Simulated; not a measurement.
A set of 12 reactions (atomization), with CCSD(T)/CBS values in kJ/mol:

```json
{"reaction": "`C#[C][SnH]([F])[Cl]` → 2 C• + Cl• + F• + 2 H• + Sn•", "ΔE": "2568.6"}
{"reaction": "`FC[CH2][SnH3]` → 2 C• + F• + 7 H• + Sn•", "ΔE": "3624.9"}
{"reaction": "`CC(C)(C)[SiH3]` → 4 C• + 12 H• + Si•", "ΔE": "6318.5"}
{"reaction": "`C[O][Au-][NH3+]` → Au• + C• + 6 H• + N• + O•", "ΔE": "3314.2"}
{"reaction": "`CC1=CC(C)=[O+][B-](O)(Cl)O1` → B• + 5 C• + Cl• + 8 H• + 3 O•", "ΔE": "7974.4"}
{"reaction": "`[SiH3][O][Al]([SH])[Br]` → Al• + Br• + 4 H• + O• + S• + Si•", "ΔE": "3024.7"}
{"reaction": "`C[Si](C)(C)[O][Ga]([Cl])[Cl]` → 3 C• + 2 Cl• + Ga• + 9 H• + O• + Si•", "ΔE": "6405.3"}
{"reaction": "`[CH2]S(=O)(=O)O`• → C• + 3 H• + 3 O• + S•", "ΔE": "2824.1"}
{"reaction": "`CC1=C=NC=N1` → 4 C• + 4 H• + 2 N•", "ΔE": "4250.5"}
{"reaction": "`F[Si](Br)(Br)Br` → 3 Br• + F• + Si•", "ΔE": "1646.5"}
{"reaction": "`FB1CS[SiH2]1` → B• + C• + F• + 4 H• + S• + Si•", "ΔE": "3323.7"}
{"reaction": "`CC(=O)CC(C)C` → 6 C• + 12 H• + O•", "ΔE": "7792.1"}
```

Gas-phase electronic energies from the program, PBE0-D4/def2-TZVP geometries. CBS: MP2 limit from def2 TZ/QZ plus the TZ coupled-cluster correction, frozen cores. This one scheme is used for every species, atoms too. For atomizations the MP2-based limit and the directly extrapolated one differ by several kJ/mol either way, and by 10 to 25 for some Ge, Se and Sn compounds, so smaller differences from it don't rank the levels. DFT in def2-TZVPP. B3LYP here is the variant with VWN-RPA as its local correlation; programs differ in this. Open shells (•) are unrestricted, without spin–orbit coupling. Spin–orbit coupling would lower the free atoms: a little for Al, B, C, Cl, F, O, S, Si; clearly for Br, Ga; strongly for Sn. Elements past krypton have def2 core potentials. For Au, Br, Ga, Sn outer-core shells are correlated without core-valence functions, so the limit isn't a true one: a few kJ/mol of doubt a bond, and 10 to 20 or more in all where bonds break to atoms. Scalar relativity is left out up to krypton. Each species was taken in one conformer, which may not be the lowest. Close contacts that the SMILES don't draw, and that count in the energies: S···B 2.29 Å in `FB1CS[SiH2]1`.

(1) Give the mean, mean absolute and largest difference (level minus CCSD(T)/CBS, kJ/mol) for: LDA (SPW92), PBE-D4, BLYP-D4, r2SCAN-D4, B3LYP-D4, r2SCANh-D4, BHLYP-D4, CAM-B3LYP-D4, ωB97X-V, B2PLYP, revPBE, r2SCANh, MP2/def2-TZVPP, MP2/CBS(def2). (Estimate.)

The largest T1 diagnostic in the set is 0.024, for `CC1=C=NC=N1` (customary mark 0.02).

CCSD(T)/CBS is a level of theory with its own doubt, and the functionals carry their triple-zeta basis error, so these figures describe this set and don't rank the functionals.

Results:

(1) Computed: 
| level | mean | mean absolute | largest |
| --- | --- | --- | --- |
| LDA (SPW92) | 669.2 | 669.2 | 1353.7 |
| PBE-D4 | 97.8 | 104.8 | 291.7 |
| BLYP-D4 | -20.8 | 47.0 | 105.9 |
| r2SCAN-D4 | 18.8 | 30.5 | 94.5 |
| B3LYP-D4 | -21.0 | 32.1 | -70.5 |
| r2SCANh-D4 | -13.5 | 22.9 | -55.3 |
| BHLYP-D4 | -156.5 | 156.5 | -267.0 |
| CAM-B3LYP-D4 | 1.1 | 28.6 | -64.1 |
| ωB97X-V | 4.3 | 17.9 | 34.9 |
| B2PLYP | -59.2 | 59.3 | -99.0 |
| revPBE | -101.5 | 112.7 | -226.0 |
| r2SCANh | -21.1 | 26.4 | -59.3 |
| MP2/def2-TZVPP | -25.0 | 38.4 | -105.9 |
| MP2/CBS(def2) | 95.7 | 95.7 | 236.1 |

Wall times of runs on species here (5 to 19 atoms): BLYP-D4/def2-TZVPP single point (12 runs), 0.7 to 11 s each on 2 to 4 threads, plus one NVIDIA H100 GPU for 3 of the runs; BHLYP-D4/def2-TZVPP single point (12 runs), 1 to 11 s each on 2 to 4 threads, plus one NVIDIA H100 GPU for 3 of the runs; CAM-B3LYP-D4/def2-TZVPP single point (12 runs), 1.1 to 10 s each on 2 to 4 threads, plus one NVIDIA H100 GPU for 3 of the runs; B3LYP-D4/def2-TZVPP single point (12 runs), 1.5 to 9.5 s each on 2 to 4 threads, plus one NVIDIA H100 GPU for 3 of the runs; PBE0-D4/def2-TZVP relaxation (12 runs), 8.5 to 77 s each on 2 to 4 threads, plus one NVIDIA H100 GPU for 3 of the runs; PBE0-D4/def2-TZVP vibrational analysis (8 runs), 56 s to 2.8 min each on 4 threads. They ran on various AMD EPYC, Arm Neoverse and Intel Xeon processors. The hosts and some GPUs were shared, so the times are rough. The program was a development build.
